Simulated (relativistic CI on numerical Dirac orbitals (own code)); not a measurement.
**Level scheme of Ds⁵⁵⁺**

These numbers are calculated, not measured: Dirac-Coulomb-Breit CI, separate exchange-only KLI orbitals for each configuration, QED by a radiative potential, unscaled Slater integrals (own radial code, finite nucleus).

Configuration list (outside the closed core [Ar] 3d10): 4s2 4p6 4d10 4f9, 4s2 4p6 4d9 4f10, 4s2 4p5 4d10 4f10, 4s2 4p6 4d10 4f7 5s2, 4s 4p6 4d10 4f10, 4p6 4d10 4f11, 4p6 4d10 4f10 5s, 4p6 4d10 4f9 5s2. Levels of other configurations are missing.

The lowest level is 4s2 4p6 4d10 4f9 4I°_15/2, with 39 % of that term; Hund's rules for 4s2 4p6 4d10 4f9 give 6H° with J = 15/2, of which the calculation keeps J, while another term leads.

| No. | Configuration | Term | J | E (cm⁻¹) | % | Next component (%) | Landé g |
| --- | --- | --- | --- | --- | --- | --- | --- |
| 1 | 4s2 4p6 4d10 4f9 | 4I° | 15/2 | 0 | 39 | 27 6H° | 1.171 |
| 2 | 4s2 4p6 4d10 4f9 | 4F° | 9/2 | 42724 | 34 | 25 2G° | 1.180 |
| 3 | 4s2 4p6 4d10 4f9 | 4G° | 11/2 | 60639 | 39 | 23 2H° | 1.184 |
| 4 | 4s2 4p6 4d10 4f9 | 2P° | 3/2 | 78506 | 28 | 24 4D° | 1.161 |
| 5 | 4s2 4p6 4d10 4f9 | 2D° | 5/2 | 134806 | 29 | 23 2F° | 1.137 |
| 6 | 4s2 4p6 4d10 4f9 | 2F° | 7/2 | 162808 | 31 | 22 4D° | 1.166 |
| 7 | 4s2 4p6 4d10 4f9 | 6H° | 13/2 | 266172 | 50 | 33 4I° | 1.174 |
| 8 | 4s2 4p6 4d10 4f9 | 6H° | 15/2 | 275162 | 41 | 23 2L° | 1.117 |
| 9 | 4s2 4p6 4d10 4f9 | 6F° | 11/2 | 296673 | 38 | 31 4G° | 1.281 |
| 10 | 4s2 4p6 4d10 4f9 | 4F° | 7/2 | 302809 | 34 | 25 4G° | 1.111 |
| 11 | 4s2 4p6 4d10 4f9 | 6F° | 9/2 | 307825 | 25 | 23 4G° | 1.145 |
| 12 | 4s2 4p6 4d10 4f9 | 4K° | 17/2 | 311328 | 46 | 24 4L° | 1.098 |
| 13 | 4s2 4p6 4d10 4f9 | 4M° | 21/2 | 316510 | 52 | 40 2N° | 1.079 |
| 14 | 4s2 4p6 4d10 4f9 | 4L° | 19/2 | 320199 | 48 | 29 2M° | 1.088 |
| 15 | 4s2 4p6 4d10 4f9 | 4D° | 1/2 | 326342 | 53 | 20 6F° | 0.295 |
| 16 | 4s2 4p6 4d10 4f9 | 4D° | 5/2 | 333737 | 43 | 23 6F° | 1.297 |
| 17 | 4s2 4p6 4d10 4f9 | 4H° | 13/2 | 350214 | 33 | 25 2I° | 1.083 |
| 18 | 4s2 4p6 4d10 4f9 | 2I° | 11/2 | 355809 | 25 | 24 4G° | 1.073 |
| 19 | 4s2 4p6 4d10 4f9 | 2H° | 9/2 | 359434 | 26 | 22 4F° | 1.059 |
| 20 | 4s2 4p6 4d10 4f9 | 4G° | 5/2 | 369534 | 26 | 18 4P° | 1.061 |
| 21 | 4s2 4p6 4d10 4f9 | 2K° | 15/2 | 371242 | 43 | 21 4I° | 1.053 |
| 22 | 4s2 4p6 4d10 4f9 | 4P° | 3/2 | 373812 | 30 | 23 4F° | 1.315 |
| 23 | 4s2 4p6 4d10 4f9 | 2H° | 9/2 | 382412 | 38 | 31 2G° | 0.989 |
| 24 | 4s2 4p6 4d10 4f9 | 2F° | 7/2 | 384171 | 34 | 15 4D° | 1.191 |
| 25 | 4s2 4p6 4d10 4f9 | 2D° | 3/2 | 392548 | 38 | 24 4F° | 0.918 |
| 26 | 4s2 4p6 4d10 4f9 | 2F° | 5/2 | 393191 | 34 | 22 2D° | 0.970 |
| 27 | 4s2 4p6 4d10 4f9 | 4G° | 7/2 | 402756 | 27 | 15 2F° | 1.146 |
| 28 | 4s2 4p6 4d10 4f9 | 2H° | 11/2 | 405665 | 37 | 18 4I° | 1.076 |
| 29 | 4s2 4p6 4d10 4f9 | 2I° | 13/2 | 412318 | 42 | 16 2K° | 1.052 |
| 30 | 4s2 4p6 4d10 4f9 | 2L° | 17/2 | 444056 | 45 | 24 4K° | 1.058 |

Energies count from the lowest computed level; ° marks odd parity.

The mean weight of the leading LS term, summed over parents, in these 30 levels is 37 %, and that of the leading jj configuration (from the same eigenvectors) 96 %, so jj coupling describes them better and the LS labels are nominal.

At this charge energies of transitions that change n are usually good to better than 1 %, and those within a shell (Δn = 0) to a few per cent.

LS names give the leading component of a level, which can be under half, so a name can repeat, a term be missing and a line seem to break the LS rules.

Run time: the run behind this needed 3.3 s of wall time on one thread (processor not recorded).
